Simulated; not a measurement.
The same group exchange along the group O, S, Te.

Isolated molecules relaxed with PBE0-D4/def2-TZVP; ΔE leaves out vibrations. CCSD(T)/CBS is the MP2 limit (def2-TZVPP, def2-QZVPP) plus CCSD(T) − MP2 in def2-TZVPP, frozen cores. This one scheme is used for every species. DFT in def2-TZVPP. def2 core potentials past Kr. For Te outer-core shells are correlated without core-valence functions, which leaves a few kJ/mol of doubt a bond. One conformer a species, not always the lowest.

```csv
reaction,r2SCAN-D4 (kJ/mol),ωB97X-V (kJ/mol),PBE-D4 (kJ/mol)
`[NH2][AlH][SiH2]O` + trifluoromethane → `OC(F)(F)F` + `[NH2][AlH][SiH3]`,83,84,83
`[NH2][AlH][SiH2]S` + trifluoromethane → `FC(F)(F)S` + `[NH2][AlH][SiH3]`,111,110,111
`[NH2][AlH][SiH2][TeH]` + trifluoromethane → `FC(F)(F)[TeH]` + `[NH2][AlH][SiH3]`,127,125,125
```

(1) Give the CCSD(T)/CBS values in the same order. (An estimate is asked.)

Largest T1 diagnostic: 0.013, for `[NH2][AlH][SiH3]`.

## Answers

(1) The calculation gave: 95, 118, 135 kJ/mol.

Wall times of runs on species here: PBE0-D4/def2-TZVP vibrational analysis (7 runs), 11 s to 2.7 min each. They ran on 2 to 4 threads of various AMD EPYC, Arm Neoverse and Intel Xeon processors (where recorded). Some shared hosts; development build.
